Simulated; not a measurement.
C₂H₉GaN, doublet, at a GFN2-xTB geometry of the parent state (such geometries of metal compounds can be far from the true shape) (a state made from the parent by changing its charge; the spin is typed, not shown lowest); the program with HF/def2-SV(P).

Here is a job for the program.
Input:
```yaml
crystal:
  periodic: [false, false, false]
  atoms:
    - {symbol: Ga, position_ang: [0.01230320, 0.27085287, 0.07317890]}
    - {symbol: C, position_ang: [1.56217051, 0.91239822, -1.08138031]}
    - {symbol: H, position_ang: [2.48093940, 0.40995923, -0.76770611]}
    - {symbol: H, position_ang: [1.69143509, 1.99225895, -0.97680614]}
    - {symbol: H, position_ang: [1.35524775, 0.67334755, -2.12801519]}
    - {symbol: C, position_ang: [-1.51190352, 0.36240503, 1.42058717]}
    - {symbol: H, position_ang: [-2.42862361, -0.00827270, 0.95410195]}
    - {symbol: H, position_ang: [-1.66612628, 1.39262866, 1.75006911]}
    - {symbol: H, position_ang: [-1.26863868, -0.25754025, 2.28741157]}
    - {symbol: N, position_ang: [-0.07882585, -1.91227677, -0.51159490]}
    - {symbol: H, position_ang: [-0.77979814, -2.08684462, -1.23480529]}
    - {symbol: H, position_ang: [-0.32440056, -2.51666217, 0.27535179]}
    - {symbol: H, position_ang: [0.80874464, -2.25819564, -0.88222419]}
basis:
  gaussian:
    orbitals: def2-SV_P_.json
hamiltonian:
  xc: hf
magnetization: {spin_polarized: true, initial_magnetization: 1}
```
The basis file holds def2-SV(P) in the JSON format of the Basis Set Exchange.

It wrote (shortened):

```
Functional definition: HF
1035 factors; integrals over basis functions are off by at most 4.8e-4 eV
mean field evaluation 1: about -56001.8089 eV, gradient 2.8e1 eV
mean field evaluation 2: about -56001.8102 eV, gradient 2.8e1 eV
mean field evaluation 4: about -56006.0214 eV, gradient 2.4e0 eV
mean field evaluation 8: about -56006.0974 eV, gradient 2.1e-1 eV
mean field evaluation 16: about -56006.1075 eV, gradient 2.0e-2 eV
mean field evaluation 32: about -56007.4753 eV, gradient 2.3e-2 eV
mean field evaluation 64: about -56006.9691 eV, gradient 1.3e0 eV
mean field evaluation 96: about -56006.1075 eV, gradient 4.8e-4 eV
mean field -56007.47528218 eV, -2058.2367533900 hartree, gradient 3.8e-5 eV, S^2 0.778650; 2 other end points of the search recorded, 0 dependent functions left out
reference -56007.47528218 eV, -2058.2367533900 hartree; 30, 29 occupied and 62, 63 virtual orbitals, 1035 factors
Total energy: -56007.47528218 eV, -2058.2367533900 hartree
```
